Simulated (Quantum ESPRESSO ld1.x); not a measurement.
The mean radii <r> (bohr) of the occupied orbitals of an atom or ion are listed with their occupations. Method: Dirac Kohn-Sham, PW91, spin-unpolarised, spherical densities, point nucleus; computed with ld1.x of Quantum ESPRESSO 7.5.

| orbital | occ. | <r> |
|---|---|---|
| 1s1/2 | 2 | 0.01138 |
| 2s1/2 | 2 | 0.04689 |
| 2p1/2 | 2 | 0.03730 |
| 2p3/2 | 4 | 0.04918 |
| 3s1/2 | 2 | 0.1230 |
| 3p1/2 | 2 | 0.1148 |
| 3p3/2 | 4 | 0.1360 |
| 3d3/2 | 4 | 0.1165 |
| 3d5/2 | 6 | 0.1225 |
| 4s1/2 | 2 | 0.2645 |
| 4p1/2 | 2 | 0.2612 |
| 4p3/2 | 4 | 0.3007 |
| 4d3/2 | 4 | 0.2932 |
| 4d5/2 | 6 | 0.3042 |
| 4f5/2 | 6 | 0.2846 |
| 4f7/2 | 8 | 0.2898 |
| 5s1/2 | 2 | 0.5232 |
| 5p1/2 | 2 | 0.5346 |
| 5p3/2 | 4 | 0.6038 |
| 5d3/2 | 4 | 0.6337 |
| 5d5/2 | 6 | 0.6526 |
| 5f5/2 | 1 | 0.7113 |

Name the element and its charge. Open shells, if any, fill j = l - 1/2 first.

Answer. Z = 103, lawrencium, charge +24: Lr24+ in [Xe] 4f14 5d10 5f1. The 1s radius gives Z: for a bare nucleus <r> = (2 gamma + 1)/(2Z) with gamma = sqrt(1 - (Z/c)^2), 0.01126 bohr for Z = 103, and screening makes it slightly larger (0.01138 here). The occupations add up to 79, and the charge is Z minus that.

Time and hardware: the calculation behind this took 1.7 s of wall time on one thread (processor not recorded).
